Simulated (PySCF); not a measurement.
Values are calculated unless marked as measured or tabulated.
Job file (spin–spin couplings):

```
$ OMP_NUM_THREADS=1 python run.py task.json out

{"job": {"kind": "hj", "xc": "PBE0", "basis": {"default": "pcJ-1", "Se": "dyall-v2z"}, "rel": "nr", "atoms": [2]}, "charge": 0, "multiplicity": 1}
C      2.155401    -0.547871     0.114590
C      0.850931    -0.286874     0.224002
Se    -0.346543    -0.153191    -1.232209
C     -1.879166     0.514473    -0.245653
H      2.648950    -0.680743    -0.852644
H      2.776951    -0.634215     1.008790
H      0.383868    -0.156478     1.206508
H     -2.218477    -0.223712     0.493326
H     -1.640225     1.467740     0.243781
H     -2.679343     0.680550    -0.979258
```

Keys: rel nr, sf, so or ecp = non-relativistic, spin-free X2C, spin–orbit X2C, core potentials. Where two scalar SCFs are printed, the second keeps all basis functions and supplies the properties. Unless the job says otherwise: screened-nuclear two-electron spin–orbit term, Gaussian nuclei, grid level 2, density fitting; us- before a basis frees its s functions. Densities at nuclei with contracted s functions are some per cent off.

Log: (geometry: PBE0-D3(BJ)/def2-SVP)

```
non-relativistic SCF
coarse grid: 37704 points
cycle   1  E = -2518.9860825020  dE = -1.796e+01  |g| = 2.052e+00  |ddm| = 2.657e+00
cycle   2  E = -2518.9776193158  dE =  8.463e-03  |g| = 9.679e-01  |ddm| = 5.542e-01
cycle   3  E = -2519.0060400036  dE = -2.842e-02  |g| = 5.167e-01  |ddm| = 5.893e-01
cycle   4  E = -2519.0319769746  dE = -2.594e-02  |g| = 9.539e-02  |ddm| = 3.665e-01
cycle   5  E = -2519.0343962474  dE = -2.419e-03  |g| = 2.470e-02  |ddm| = 9.900e-02
cycle   6  E = -2519.0345173822  dE = -1.211e-04  |g| = 6.960e-03  |ddm| = 2.269e-02
cycle   7  E = -2519.0345312957  dE = -1.391e-05  |g| = 1.070e-03  |ddm| = 7.899e-03
cycle   8  E = -2519.0345315303  dE = -2.346e-07  |g| = 3.273e-04  |ddm| = 1.200e-03
final grid: 78936 points
cycle   9  E = -2519.0345584610  dE = -1.247e-08  |g| = 4.413e-04  |ddm| = 1.345e-03
cycle  10  E = -2519.0345584154  dE =  4.555e-08  |g| = 6.312e-04  |ddm| = 9.223e-04
cycle  11  E = -2519.0345585079  dE = -9.244e-08  |g| = 4.520e-05  |ddm| = 5.125e-04
cycle  12  E = -2519.0345585083  dE = -4.807e-10  |g| = 1.649e-05  |ddm| = 4.935e-05
converged SCF energy = -2519.0345585083
two-component SCF
cycle   1  E = -2519.0345585083  dE = -2.519e+03  |FDS-SDF| = 1.649e-05
cycle   2  E = -2519.0345585083  dE =  5.457e-11  |FDS-SDF| = 2.232e-05
converged, E = -2519.0345585083

Indirect spin-spin couplings
  i        j     bonds      J/Hz   K/1e19 T2/J   anisotropy/Hz
  2  77Se   0  13C    2       22.71       39.23       -33.5
  2  77Se   1  13C    1     -119.79     -206.97       174.4
  2  77Se   3  13C    1      -73.54     -127.06       115.8
  2  77Se   4   1H    3        9.32        4.05        18.3
  2  77Se   5   1H    3       26.19       11.38        27.6
  2  77Se   6   1H    2        2.45        1.06       -18.1
  2  77Se   7   1H    2        2.15        0.93       -19.4
  2  77Se   8   1H    2        2.19        0.95       -19.3
  2  77Se   9   1H    2       39.16       17.02       -22.8
```

Cost: 32 s wall time on 1 thread of an AMD EPYC 7B13, shared host.
